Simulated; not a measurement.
Species: Lu70+. Configuration: 1s1 (the NIST ground configuration). Calculated with a radial shooting solver on a logarithmic mesh with Libxc functionals: Dirac Kohn-Sham, PBE, spin-unpolarised, spherical densities, finite nucleus; Fermi nuclear charge, rms radius 5.37 fm.

Unscreened Slater integrals over Kohn-Sham orbitals (hartree). Large and small components are both included. Empty in this configuration: 2s1/2.

integral,value
"F0(1s1/2,1s1/2)",49.616
"F0(1s1/2,2s1/2)",17.084
"G0(1s1/2,2s1/2)",2.0731
"F0(2s1/2,2s1/2)",11.891

Run time: the calculation behind this needed 0.04 s of wall time on one thread (processor not recorded).
